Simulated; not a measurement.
At66+, 19 electrons, occupied as [Ar] 3d1. Method: scalar-relativistic Kohn-Sham, LDA (Slater exchange, Perdew-Wang correlation), spin-polarised, spherical densities, finite nucleus; open shells are filled with parallel spins first (spin-orbit coupling, left out, can overturn this in heavy ions); Fermi nuclear charge, rms radius 5.5391 fm; computed with a radial shooting solver on a logarithmic mesh with Libxc functionals.

Local quantities along the radius. ELF = 1/(1 + alpha^2) is the electron localisation function; alpha = (tau - tau_W)/tau_unif compares the Pauli kinetic energy density with that of the uniform gas (summed over spins). tau is taken from the large components.

| r (bohr) | ELF | alpha |
|---|---|---|
| 0.001198 | 0.999 | 0.02339 |
| 0.001511 | 0.999 | 0.02589 |
| 0.001905 | 0.999 | 0.02942 |
| 0.002403 | 0.999 | 0.03451 |
| 0.00303 | 0.998 | 0.04206 |
| 0.003821 | 0.997 | 0.05369 |
| 0.004858 | 0.995 | 0.07330 |
| 0.006127 | 0.989 | 0.1060 |
| 0.007726 | 0.973 | 0.1653 |
| 0.009744 | 0.928 | 0.2790 |
| 0.01229 | 0.800 | 0.5005 |
| 0.0155 | 0.559 | 0.8873 |
| 0.0197 | 0.363 | 1.324 |
| 0.02484 | 0.366 | 1.315 |
| 0.03133 | 0.549 | 0.9069 |
| 0.03951 | 0.746 | 0.5834 |
| 0.04983 | 0.814 | 0.4786 |
| 0.06284 | 0.697 | 0.6588 |
| 0.07989 | 0.285 | 1.583 |
| 0.1007 | 0.210 | 1.941 |
| 0.1271 | 0.615 | 0.7917 |
| 0.1602 | 0.850 | 0.4205 |
| 0.2021 | 0.838 | 0.4394 |
| 0.2569 | 0.599 | 0.8179 |
| 0.324 | 0.133 | 2.557 |
| 0.4086 | 0.005 | 14.71 |
| 0.5152 | 0.000 | 177.5 |

On this mesh the ELF has minima near r = 0.022, 0.089 bohr, which separate the shells, and maxima near 0.050 (0.81), 0.18 (0.86).

Self-consistent cycle (total energy in hartree, residual of the potential): 1: -17944.94189, 1e+02; 2: -17964.07888, 9e+01; 3: -17976.43597, 5e-01; 4: -17976.55042, 3e-01; 5: -17976.53110, 5e-03; 6: -17976.53139, 8e-05; 7: -17976.53138, 4e-05; 8: -17976.53138, 2e-05; 9: -17976.53138, 1e-05; 10: -17976.53138, 5e-06; 11: -17976.53138, 2e-06; 12: -17976.53138, 2e-09.

Cost: the run behind this took 0.13 s on one thread (processor not recorded).
